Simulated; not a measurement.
Intended: F$_{6}$Se, triplet (typed; the unrestricted solution is spin-contaminated), at a GFN2-xTB geometry (a higher spin typed on purpose: for a closed-shell molecule this is an excited state), HF/STO-3G.

The input:
Input:
```yaml
crystal:
  periodic: [false, false, false]
  atoms:
    - {symbol: F, position_ang: [1.10914277, -1.83390656, -0.26079841]}
    - {symbol: Se, position_ang: [0.02452152, -0.00240968, -0.04108596]}
    - {symbol: F, position_ang: [1.47453513, 1.55844914, -0.24167999]}
    - {symbol: F, position_ang: [-1.20518542, -1.08465898, 0.44499507]}
    - {symbol: F, position_ang: [-1.22685075, 0.14212501, -1.77089370]}
    - {symbol: F, position_ang: [0.70282702, -0.08429687, 1.52509207]}
    - {symbol: F, position_ang: [-0.26696662, 0.39173067, 0.10878940]}
basis:
  gaussian:
    orbitals: STO-3G
hamiltonian:
  xc: hf
magnetization: {spin_polarized: true, initial_magnetization: 2}
```

Output, abridged:

```
Functional definition: HF
648 factors; integrals over basis functions are off by at most 2.2e-5 eV
mean field evaluation 1: about -79889.3249 eV, gradient 8.9e1 eV
mean field evaluation 2: about -79889.8544 eV, gradient 8.9e1 eV
mean field evaluation 4: about -79929.4660 eV, gradient 1.5e1 eV
mean field evaluation 8: about -79936.3174 eV, gradient 1.0e0 eV
mean field evaluation 16: about -79935.7238 eV, gradient 1.5e0 eV
mean field evaluation 32: about -79934.6269 eV, gradient 7.6e0 eV
mean field evaluation 64: about -79935.7034 eV, gradient 1.6e0 eV
mean field evaluation 96: about -79925.1865 eV, gradient 9.6e0 eV
mean field evaluation 128: about -79928.6151 eV, gradient 3.3e0 eV
mean field evaluation 160: about -79926.4958 eV, gradient 9.7e0 eV
mean field evaluation 192: about -79918.1888 eV, gradient 1.6e1 eV
mean field evaluation 224: about -79918.2735 eV, gradient 2.0e1 eV
mean field evaluation 256: about -79933.4818 eV, gradient 6.5e0 eV
mean field -79936.37607278 eV, -2937.6076378529 hartree, gradient 8.4e-5 eV, S^2 2.415273; 2 other end points of the search recorded, 0 dependent functions left out
reference -79936.37607278 eV, -2937.6076378529 hartree; 45, 43 occupied and 3, 5 virtual orbitals, 648 factors
Total energy: -79936.37607278 eV, -2937.6076378529 hartree
```

What went wrong, and how is it mended?

Two atoms were placed far too close. The run ends without an error, but with the wrong result: -2937.60764 Eh against -2961.30861 Eh for the correct input (23.70 Eh). Signs: <S^2> 2.42 in place of 2.57. Mend: move them back to a bonding distance.
Input:
```diff
-    - {symbol: F, position_ang: [-0.26696662, 0.39173067, 0.10878940]}
+    - {symbol: F, position_ang: [-0.94710561, 1.31139148, 0.45849858]}
 basis:
```
